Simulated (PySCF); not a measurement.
**Question.** Write Cartesian coordinates for `C[N+]#[C-]->[In]([F])([F])[F]` (In(CNMe)F3) as optimised with PBE0-D3(BJ)/def2-SVP.

**Answer.** 
```xyz
10
C2H3F3InN angstrom
In    -0.0274   -0.0264   -2.5666
C      0.0347   -0.0171   -0.2168
N      0.0475   -0.0047    0.9402
C      0.0487    0.0117    2.3494
H     -0.9876   -0.0152    2.7134
H      0.5366    0.9304    2.7032
H      0.5907   -0.8673    2.7244
F      1.8950   -0.0295   -2.9257
F     -1.0112    1.6387   -2.8612
F     -1.0025   -1.6974   -2.8559
```

Any rigid rotation of these coordinates is as good. Atoms count from 1 in this order. In1 (indium bonded to C and 3 F) is distorted tetrahedral (angles from 99.1° to 117.9°). The C–N distances run from 1.157 Å (C2–N3) to 1.409 Å (N3–C4), a spread of 0.252 Å. All 3 F–In bonds measure 1.956 Å.

Bonds between heavy atoms (Å): In1–C2 2.351, In1–F8 1.956, In1–F9 1.956, In1–F10 1.956, C2–N3 1.157, N3–C4 1.409.

Computed with PBE0-D3(BJ)/def2-SVP geometry optimisation, gas phase, def2 core potentials past Kr in PySCF 2.14.0.

PBE0-D3(BJ)/def2-SVP frequencies: not computed here.

Cost: the PBE0-D3(BJ)/def2-SVP geometry optimisation behind this (10 atoms in its input) took 68 s on one thread of Arm Neoverse V1, with a peak memory of 0.52 GiB. The host was shared with other jobs, which can slow a run.
